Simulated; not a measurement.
The numbers below are computed, except where a source is named.
Pa2+, configuration [Rn] 5f2 7s1 (not the ground configuration).

Level of theory: Dirac Kohn-Sham, PBE, spin-unpolarised, spherical densities, finite nucleus; open shells fill j = l - 1/2 first; Fermi nuclear charge, rms radius 5.6995 fm (a radial shooting solver on a logarithmic mesh with Libxc functionals).

Energy parts (hartree):
| part | energy |
|---|---|
| total | -27285.7647 |
| kinetic | 33179.5543 |
| electron-nucleus | -70153.6892 |
| Hartree | 10156.8632 |
| exchange-correlation | -468.4930 |

Orbitals (lengths in bohr, moments of r in powers of bohr):
| orbital | occ. | eigenvalue (hartree) | <r^4> | small-component weight |
|---|---|---|---|---|
| 1s1/2 | 2 | -4139.555 | 2.080e-07 | 1.24e-01 |
| 2s1/2 | 2 | -770.3766 | 0.00002838 | 2.92e-02 |
| 2p1/2 | 2 | -743.3167 | 0.00001626 | 2.93e-02 |
| 2p3/2 | 4 | -610.1017 | 0.00003017 | 2.49e-02 |
| 3s1/2 | 2 | -194.0967 | 0.001010 | 1.00e-02 |
| 3p1/2 | 2 | -181.6365 | 0.0008572 | 9.96e-03 |
| 3p3/2 | 4 | -151.0351 | 0.001346 | 8.66e-03 |
| 3d3/2 | 4 | -130.9551 | 0.0008546 | 8.56e-03 |
| 3d5/2 | 6 | -124.7084 | 0.0009730 | 8.23e-03 |
| 4s1/2 | 2 | -49.45661 | 0.02065 | 3.61e-03 |
| 4p1/2 | 2 | -43.83054 | 0.02107 | 3.51e-03 |
| 4p3/2 | 4 | -35.89881 | 0.03182 | 3.01e-03 |
| 4d3/2 | 4 | -26.84279 | 0.03370 | 2.80e-03 |
| 4d5/2 | 6 | -25.37912 | 0.03781 | 2.68e-03 |
| 4f5/2 | 6 | -13.49021 | 0.04148 | 2.34e-03 |
| 4f7/2 | 8 | -13.11294 | 0.04389 | 2.29e-03 |
| 5s1/2 | 2 | -11.27952 | 0.3824 | 1.14e-03 |
| 5p1/2 | 2 | -9.11312 | 0.4632 | 1.05e-03 |
| 5p3/2 | 4 | -7.26910 | 0.7067 | 8.80e-04 |
| 5d3/2 | 4 | -4.08709 | 1.239 | 6.91e-04 |
| 5d5/2 | 6 | -3.81522 | 1.408 | 6.54e-04 |
| 6s1/2 | 2 | -2.19041 | 9.254 | 2.76e-04 |
| 6p1/2 | 2 | -1.56838 | 14.89 | 2.21e-04 |
| 6p3/2 | 4 | -1.26320 | 24.45 | 1.73e-04 |
| 5f5/2 | 2 | -0.61352 | 16.79 | 2.70e-04 |
| 5f7/2 | 0 | -0.58666 | 18.94 | 2.58e-04 |
| 6d3/2 | 0 | -0.56400 | 110.7 | 8.44e-05 |
| 7s1/2 | 1 | -0.56377 | 278.9 | 5.37e-05 |
| 6d5/2 | 0 | -0.53918 | 127.7 | 7.84e-05 |
| 7p1/2 | 0 | -0.42394 | 528.2 | 3.95e-05 |
| 7p3/2 | 0 | -0.37655 | 771.6 | 3.34e-05 |

The highest occupied level is 7s1/2 at -15.341 eV. The configuration is held as typed, so some empty levels lie below it. The electron density at the nucleus is 5.723e+06 e/bohr^3.

The calculation behind this needed 0.33 s of wall time on one thread (processor not recorded).
